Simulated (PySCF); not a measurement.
**`C[C@@H]1[C@@H](CN)C12CCC2`, C8H15N**

Molfile (atoms numbered from 1):
```
C8H15N
     RDKit          3D

 24 25  0  0  0  0  0  0  0  0999 V2000
   -0.5184    2.3233    0.4609 C   0  0  0  0  0  0  0  0  0  0  0  0
   -0.3303    1.0476   -0.3202 C   0  0  2  0  0  0  0  0  0  0  0  0
   -0.9059   -0.2491    0.1905 C   0  0  1  0  0  0  0  0  0  0  0  0
   -1.5626   -1.2195   -0.7615 C   0  0  0  0  0  0  0  0  0  0  0  0
   -2.9723   -0.8804   -0.9036 N   0  0  0  0  0  0  0  0  0  0  0  0
    0.5775   -0.0349    0.1813 C   0  0  0  0  0  0  0  0  0  0  0  0
    1.4931    0.0202    1.3945 C   0  0  0  0  0  0  0  0  0  0  0  0
    2.5589   -0.7461    0.5911 C   0  0  0  0  0  0  0  0  0  0  0  0
    1.6168   -0.8001   -0.6246 C   0  0  0  0  0  0  0  0  0  0  0  0
   -1.4799    2.7769    0.2245 H   0  0  0  0  0  0  0  0  0  0  0  0
    0.2661    3.0396    0.2196 H   0  0  0  0  0  0  0  0  0  0  0  0
   -0.4873    2.1224    1.5289 H   0  0  0  0  0  0  0  0  0  0  0  0
   -0.3459    1.1879   -1.3970 H   0  0  0  0  0  0  0  0  0  0  0  0
   -1.3983   -0.2101    1.1550 H   0  0  0  0  0  0  0  0  0  0  0  0
   -1.5111   -2.2337   -0.3504 H   0  0  0  0  0  0  0  0  0  0  0  0
   -1.0149   -1.2133   -1.7196 H   0  0  0  0  0  0  0  0  0  0  0  0
   -3.4231   -1.5054   -1.5632 H   0  0  0  0  0  0  0  0  0  0  0  0
   -3.0626    0.0659   -1.2592 H   0  0  0  0  0  0  0  0  0  0  0  0
    1.1148   -0.5107    2.2673 H   0  0  0  0  0  0  0  0  0  0  0  0
    1.7891    1.0244    1.6948 H   0  0  0  0  0  0  0  0  0  0  0  0
    2.8136   -1.7205    1.0012 H   0  0  0  0  0  0  0  0  0  0  0  0
    3.4754   -0.1863    0.4197 H   0  0  0  0  0  0  0  0  0  0  0  0
    1.9812   -0.2733   -1.5062 H   0  0  0  0  0  0  0  0  0  0  0  0
    1.3143   -1.8050   -0.9162 H   0  0  0  0  0  0  0  0  0  0  0  0
  1  2  1  0
  2  3  1  0
  3  4  1  0
  4  5  1  0
  3  6  1  0
  6  7  1  0
  7  8  1  0
  8  9  1  0
  6  2  1  0
  9  6  1  0
  1 10  1  0
  1 11  1  0
  1 12  1  0
  2 13  1  6
  3 14  1  1
  4 15  1  0
  4 16  1  0
  5 17  1  0
  5 18  1  0
  7 19  1  0
  7 20  1  0
  8 21  1  0
  8 22  1  0
  9 23  1  0
  9 24  1  0
M  END
```

Theory: GIAO PBE/pcSseg-1 magnetisability, rotational g tensor and spin-rotation constants, non-relativistic, gas phase in PySCF 2.14.0. Geometry: GFN2-xTB.

Q: How diamagnetic is it, and how anisotropic?

A: Isotropic -1609 × 10⁻³⁰ J/T², or -96.9 × 10⁻⁶ cm³/mol; principal values -1752, -1669, -1407 × 10⁻³⁰ J/T², anisotropy 312 × 10⁻³⁰ J/T² (root of half the summed squared differences of the principal values). The susceptibility is in cgs units.

Q: Split it along the inertial axes a, b, c into diamagnetic and paramagnetic parts about the centre of mass, with the quadrupole moment.

A: 
| axis | χ (10⁻⁶ cm³/mol) | diamagnetic (10⁻⁶ cm³/mol) | paramagnetic (10⁻⁶ cm³/mol) | summed x² of all electrons (Å²) | quadrupole Θ (D Å) |
| --- | --- | --- | --- | --- | --- |
| a | -99.5 | -674.6 | 575.1 | 242.7 | -0.60 |
| b | -95.9 | -1200.5 | 1104.6 | 118.7 | +1.84 |
| c | -95.4 | -1533.4 | 1438.0 | 40.3 | -1.24 |

Anisotropies 2χaa − χbb − χcc = -7.7 and 2χbb − χaa − χcc = +3.0 × 10⁻⁶ cm³/mol. Θ is traceless in Buckingham's convention.

Q: And the rotational g tensor?

A: 
| axis | rotational constant (GHz) | g | nuclear part | electronic part |
| --- | --- | --- | --- | --- |
| a | 2.3887 | -0.0023 | 0.6431 | -0.6454 |
| b | 1.1566 | -0.0038 | 0.5963 | -0.6002 |
| c | 0.8883 | -0.0024 | 0.5977 | -0.6001 |

Asymmetric top; isotopes 12C, 1H, 14N; no vibrational averaging.

Run time: the PySCF run behind this (24 atoms in its input) took 75 s of wall time on one thread of Intel Xeon Platinum 8488C, with a peak memory of 0.92 GiB. The host was shared with other jobs, which can slow a run.
